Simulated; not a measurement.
`N[SiH2]C[SeH]` + PH₃ → `P[SeH]` + `C[SiH2]N`  (ligand exchange at the Se–C bond)

Computed with an electronic-structure code on PBE0-D4/def2-TZVP structures; ΔE is electronic, products minus reactants. CCSD(T)/CBS is the MP2 limit (def2-TZVPP, def2-QZVPP) plus CCSD(T) − MP2 in def2-TZVPP, frozen cores. This one scheme is used for every species. Functionals use def2-TZVPP. B3LYP here is the variant with VWN-RPA as its local correlation; programs differ in this. For Se outer-core shells are correlated without core-valence functions, which leaves a few kJ/mol of doubt a bond. Scalar relativity is left out up to krypton. One conformer a species, not always the lowest.

`N[SiH2]C[SeH]`:

```xyz
11

N     0.808   -0.568   -1.426
Si   -0.552   -0.572   -0.381
C    -0.554    1.032    0.581
Se    1.096    1.174    1.632
H     1.726   -0.435   -1.031
H     0.832   -1.178   -2.226
H    -0.593   -1.666    0.638
H    -1.760   -0.706   -1.242
H    -0.520    1.883   -0.103
H    -1.412    1.153    1.243
H     0.930   -0.117    2.315
```

PH₃:

Z-matrix (Å, degrees):
```
P
H 1 1.420
H 1 1.420 2 93.1
H 1 1.420 2 93.1 3 93.3
```

`P[SeH]`:

```xyz
5

P    -0.228    0.784    0.265
Se    0.217   -1.369   -0.268
H    -0.386    1.254   -1.065
H     1.121    1.219    0.337
H    -0.724   -1.888    0.732
```

`C[SiH2]N`:

Z-matrix (Å, degrees):
```
C
Si 1 1.871
H 1 1.093 2 111.2
H 1 1.094 2 110.5 3 119.8
H 1 1.093 2 111.2 3 -120.4
N 2 1.720 1 116.4 3 60.2
H 2 1.489 1 108.4 3 -179.4
H 2 1.489 1 108.4 3 -60.3
H 6 1.007 2 120.7 1 73.7
H 6 1.007 2 120.7 1 -73.5
```

Problem. Is it downhill or uphill in electronic energy at CCSD(T)/CBS, and by how much? (Best estimate.)

Solution. The calculation gave: Downhill: ΔE = -56.6 kJ/mol.

Problem. What do these levels give: r2SCAN-D4, ωB97X-V, ωB97M-V, B2PLYP, PBE, r2SCAN, PBE0, B3LYP, SCS-MP2/def2-TZVPP, CCSD/def2-TZVPP, CCSD(T)/def2-TZVPP, HF/CBS(def2)? (An estimate is asked.)

Solution. The calculation gave: r2SCAN-D4 -62.3, ωB97X-V -57.1, ωB97M-V -58.1, B2PLYP -60.9, PBE -65.3, r2SCAN -63.5, PBE0 -65.3, B3LYP -66.5, SCS-MP2/def2-TZVPP -52.5, CCSD/def2-TZVPP -52.4, CCSD(T)/def2-TZVPP -50.9, HF/CBS(def2) -66.2 kJ/mol.

Largest T1 diagnostic among the species: 0.013.

In def2-TZVPP, CCSD(T) changes the Hartree–Fock value by +14.3 kJ/mol (the triples alone add +1.5 kJ/mol) and MP2 changes it by +12.8 kJ/mol. The D4 term adds +6.8 kJ/mol with B3LYP and +3.8 kJ/mol with PBE0; it sums over pairs of atoms, weighted by their polarisabilities, and B3LYP, whose exchange is more repulsive, gets the larger term.

Wall times of runs on species here (4 to 11 atoms): PBE0-D4/def2-TZVPP single point (4 runs), 0.65 to 3.6 s each on 2 to 4 threads; B97M-V/def2-TZVPP single point (3 runs), 2.4 to 10 s each on 2 threads; wB97M-V/def2-TZVPP single point (4 runs), 2.8 to 14 s each on 2 to 4 threads; CCSD(T)/def2-QZVPP single point, 10 s on 2 threads; MP2/def2-QZVPP single point (3 runs), 8.5 to 28 s each on 2 to 4 threads; PBE0-D4/def2-TZVP vibrational analysis (3 runs), 8.5 to 96 s each on 2 threads. They ran on Arm Neoverse V1 or Intel Xeon Platinum 8259CL (where recorded). Some hosts were shared, and the program was a development build.
